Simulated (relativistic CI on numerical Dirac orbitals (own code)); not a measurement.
# Electric-dipole lines of Rg36+

Calculated at this level of theory: Dirac-Coulomb-Breit CI, orbitals from a KLI potential per configuration, QED by a radiative potential, unscaled Slater integrals (own radial code, finite nucleus).

Configuration list (outside the closed core [Kr] 4d10): 4f¹⁴5s²5p⁶5d⁷, 4f¹⁴5s²5p⁶5d⁶5f, 4f¹⁴5s²5p⁵5d⁸, 4f¹⁴5s²5p⁶5d⁶5g, 4f¹⁴5s²5p⁶5d⁶6s, 4f¹⁴5s²5p⁵5d⁷5f, 4f¹⁴5s5p⁶5d⁸, 4f¹⁴5s²5p⁶5d⁵5f6s, 4f¹⁴5s²5p⁶5d⁶6p, 4f¹⁴5s²5p⁵5d⁷5g, 4f¹⁴5s5p⁶5d⁷5f, 4f¹⁴5s²5p⁶5d⁵6s6p, 4f¹⁴5s²5p⁶5d⁶6d, 4f¹⁴5s²5p⁵5d⁷6s, 4f¹⁴5s²5p⁶5d⁶7s, 4f¹³5s²5p⁶5d⁸, 4f¹⁴5s²5p⁶5d⁵6s², 4f¹⁴5s²5p⁶5d⁴5f6s², 4f¹⁴5s²5p⁶5d⁴5g6s², 4f¹⁴5s²5p⁵5d⁵5f6s², 4f¹⁴5p⁶5d⁹, 4f¹⁴5p⁵5d¹⁰, 4f¹⁴5p⁵5d⁹5f, 4f¹⁴5p⁶5d⁸6s, 4f¹⁴5p⁵5d⁹6s, 4f¹⁴5p⁵5d⁸5f6s. Double excitations out of closed p, d and f shells are left out; levels of such configurations are missing from the list, as are those of other unlisted configurations, and high levels can miss mixing partners. These lack a partner that the ground configuration has and come out too high: 4f¹⁴5s²5p⁵5d⁷5g, 4f¹³5s²5p⁶5d⁸.

```csv
λ vac (nm),Lower,Upper,A (s⁻¹),E lower (cm⁻¹),E upper (cm⁻¹)
4.5480,4f¹⁴5s²5p⁶5d⁷ ⁴F9/2 [5],4f¹⁴5s²5p⁶5d⁶5f ²H°11/2 [368],4.60e+12,300279,2499043
4.5576,4f¹⁴5s²5p⁶5d⁷ ²H11/2 [9],4f¹⁴5s²5p⁶5d⁶5f ²I°13/2 [376],9.47e+12,322837,2516952
4.5600,4f¹⁴5s²5p⁶5d⁷ ²F5/2 [11],4f¹⁴5s²5p⁶5d⁶5f ²G°7/2 [383],6.99e+12,349575,2542554
4.5612,4f¹⁴5s²5p⁶5d⁷ ⁴F9/2 [1],4f¹⁴5s²5p⁶5d⁶5f ⁴G°11/2 [201],8.73e+12,0,2192399
4.5634,4f¹⁴5s²5p⁶5d⁷ ⁴F7/2 [4],4f¹⁴5s²5p⁶5d⁶5f ⁴F°7/2 [357],5.36e+12,282102,2473427
4.5642,4f¹⁴5s²5p⁶5d⁷ ²P3/2 [2],4f¹⁴5s²5p⁶5d⁶5f ²D°5/2 [216],7.10e+12,33535,2224516
4.5643,4f¹⁴5s²5p⁶5d⁷ ⁴F9/2 [1],4f¹⁴5s²5p⁶5d⁶5f ⁴F°9/2 [199],7.80e+12,0,2190903
4.5666,4f¹⁴5s²5p⁶5d⁷ ²D5/2 [3],4f¹⁴5s²5p⁶5d⁶5f ²P°3/2 [229],6.96e+12,57834,2247639
4.5673,4f¹⁴5s²5p⁶5d⁷ ²D5/2 [3],4f¹⁴5s²5p⁶5d⁶5f ²F°7/2 [228],5.13e+12,57834,2247291
4.5688,4f¹⁴5s²5p⁶5d⁷ ²F7/2 [10],4f¹⁴5s²5p⁶5d⁶5f ²G°9/2 [380],8.80e+12,341522,2530261
4.5689,4f¹⁴5s²5p⁶5d⁷ ⁴F9/2 [1],4f¹⁴5s²5p⁶5d⁶5f ⁴D°7/2 [196],7.87e+12,0,2188721
4.5692,4f¹⁴5s²5p⁶5d⁷ ²D5/2 [3],4f¹⁴5s²5p⁶5d⁶5f ²D°5/2 [227],8.28e+12,57834,2246421
4.5699,4f¹⁴5s²5p⁶5d⁷ ²D3/2 [12],4f¹⁴5s²5p⁶5d⁶5f ²F°5/2 [392],9.05e+12,404181,2592406
4.5734,4f¹⁴5s²5p⁶5d⁷ ²P3/2 [2],4f¹⁴5s²5p⁶5d⁶5f ²P°3/2 [213],6.50e+12,33535,2220100
4.5807,4f¹⁴5s²5p⁶5d⁷ ⁴F9/2 [5],4f¹⁴5s²5p⁶5d⁶5f ²H°9/2 [361],5.22e+12,300279,2483371
4.5885,4f¹⁴5s²5p⁶5d⁷ ⁴F7/2 [4],4f¹⁴5s²5p⁶5d⁶5f ⁴G°9/2 [352],4.70e+12,282102,2461477
4.5952,4f¹⁴5s²5p⁶5d⁷ ²H11/2 [9],4f¹⁴5s²5p⁶5d⁶5f ²H°11/2 [368],4.32e+12,322837,2499043
4.6155,4f¹⁴5s²5p⁶5d⁷ ⁴F9/2 [5],4f¹⁴5s²5p⁶5d⁶5f ²H°11/2 [354],4.30e+12,300279,2466911
4.6311,4f¹⁴5s²5p⁶5d⁷ ⁴F9/2 [5],4f¹⁴5s²5p⁶5d⁶5f ⁴D°7/2 [350],4.11e+12,300279,2459599
4.6640,4f¹⁴5s²5p⁶5d⁷ ²H11/2 [9],4f¹⁴5s²5p⁶5d⁶5f ²H°11/2 [354],3.33e+12,322837,2466911
```

Terms are leading LS components. Brackets give the number of a level in order of energy, since labels repeat. The list gives strong lines, with weight on those to low levels, without lines whose two gauges differ by over a factor of 2.5, among the lowest 400 of 10067 levels, so that lines to higher ones, which can be the strongest, are missing. Levels whose partners in the same complex of configurations lie outside the list can be far off, and so can their lines. Rates are taken at the computed energies, electric ones in the length gauge.

At this charge energies of transitions that change n are usually good to better than 1 %, and those within a shell (Δn = 0) to a few per cent. Terms inside the open d or f shell come out 10 to 20 % too wide with unscaled integrals.

LS names give the leading component of a level, which can be under half, so a name can repeat, a term be missing and a line seem to break the LS rules.

Run time: the calculation behind this took 14 s (wall time) on one thread of Arm Neoverse V1. The host was shared, so the time is rough.
